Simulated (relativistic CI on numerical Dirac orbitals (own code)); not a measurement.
Method of calculation: Dirac-Coulomb-Breit CI, KLI orbitals optimised for each configuration, QED by a radiative potential, unscaled Slater integrals (own radial code, finite nucleus).

The strongest absorption lines from the ground level of an ion, among the configurations computed and to levels below about 1010 eV (vacuum wavelength in nm, gf): 1.2275 (0.00054), 1.2354 (0.00023), 1.2418 (0.00035), 1.2423 (0.00015), 1.2451 (0.0026), 1.2591 (0.00011), 2.3510 (2.4), 2.4315 (0.00012).

Problem. Which ion is it?
A. Cn51+
B. Cn53+
C. Cn55+
D. Hs49+

Solution. B. Cn53+ has 59 electrons and the ground level 4s²4p⁶4d¹⁰4f¹³ ²F°7/2; the strongest line goes to 4s²4p⁶4d⁹4f¹⁴ ²D5/2. The pattern of lines fixes the number of electrons, and along that sequence the line energies rise steadily with the charge (about as its square where n changes within one kind of shell, about linearly where n is kept but much faster in heavy ions where fine structure, which grows about as Z⁴, sets the gap, and irregularly where shells cross), which fixes Z. Configurations outside the model, such as inner-shell arrays, can give stronger lines. At this charge energies of transitions that change n are usually good to better than 1 %, and those within a shell (Δn = 0) to a few per cent.

LS names give the leading component of a level, which can be under half, so a name can repeat, a term be missing and a line seem to break the LS rules.

Run time: the calculation behind this took 1.4 s of wall time on one thread (processor not recorded).
